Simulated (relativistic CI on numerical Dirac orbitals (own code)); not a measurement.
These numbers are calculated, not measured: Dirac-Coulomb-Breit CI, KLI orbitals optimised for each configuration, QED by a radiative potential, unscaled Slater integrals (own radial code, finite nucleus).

Configurations in the expansion (outside the closed core [Xe] 4f14): 5d10 6s2, 5d10 6s 6p, 5d10 6s 6d, 5d10 6s 5f, 5d10 6s 6f, 5d9 6s2 5f, 5d10 6p 6d, 5d10 6s 6g, 5d10 6s 7s, 5d9 6s2 6p, 5d10 6s 7p, 5d10 5f 6d, 5d9 6s2 5g, 5d10 6s 7d, 5d10 5g 6p, 5d10 6s 8s, 5d10 6s 5g, 5d10 6s 8p, 5d10 6p 6g, 5d9 6s2 6d, 5d10 6s 8d, 5d10 6p2, 5d9 5f 6p2, 5d10 5f2, 5d9 5f3, 5d10 6d2, 5d9 5f 6d2, 5d10 5f 6p, 5d9 5f2 6p, 5d10 6f2, 5d9 5f 6f2, 5d10 5g2, 5d9 5f 5g2. Double excitations out of closed p, d and f shells are left out; levels of such configurations are missing from the list, as are those of other unlisted configurations, and high levels can miss mixing partners. These lack a partner that the ground configuration has and come out too high: 5d9 6s2 6p, 5d9 6s2 5g, 5d9 6s2 6d.

At this charge configurations can still be misplaced by up to about 7 % of their energy. Levels and lines within the n = 5 or 6 shells can be off by up to 10 % or somewhat more, and those that change n by about 2 %, since core polarisation is missing. Levels that differ in their count of f electrons can be misplaced by several ten thousand cm⁻¹, since the correlation energy of f electrons is missing or only estimated; rates across such gaps can be off by orders of magnitude.

Outline of the computed level scheme of Fr VIII. Lowest level of each configuration: 5d10 6s2 1S_0 at 0.0000 eV; 5d10 6s 6p 3P°_0 at 12.3171 eV; 5d10 6p2 3P_0 at 31.9198 eV; 5d10 6s 5f 3F°_2 at 36.6672 eV; 5d10 6s 6d 3D_2 at 43.0919 eV; 5d10 6s 7s 3S_1 at 49.7746 eV; 5d9 6s2 6p 3P°_2 at 51.6991 eV; 5d10 5f 6p 3G_3 at 52.9588 eV; 5d10 6s 7p 3P°_0 at 56.1690 eV.

Some strong electric-dipole decays among the lowest 41 levels: 5d9 6s2 6p 1P°_1 → 5d10 6s2 1S_0 (4.4e+10 s⁻¹); 5d10 6s 6d 1D_2 → 5d10 6s 6p 1P°_1 (3.5e+10 s⁻¹); 5d10 6s 7s 1S_0 → 5d10 6s 6p 1P°_1 (3.4e+10 s⁻¹); 5d10 6s 6d 3D_2 → 5d10 6s 6p 3P°_1 (2.7e+10 s⁻¹); 5d10 6s 6d 3D_3 → 5d10 6s 6p 3P°_2 (2.1e+10 s⁻¹); 5d10 6s 7s 3S_1 → 5d10 6s 6p 3P°_2 (1.9e+10 s⁻¹); 5d10 6s 6d 3D_1 → 5d10 6s 6p 3P°_0 (1.9e+10 s⁻¹); 5d10 6p2 1S_0 → 5d10 6s 6p 1P°_1 (1.8e+10 s⁻¹).

LS names give the leading component of a level, which can be under half, so a name can repeat, a term be missing and a line seem to break the LS rules.

The run behind this took 9.8 s of wall time on one thread of AMD EPYC 7R43 (Zen 3). The host was shared, so the time is rough.
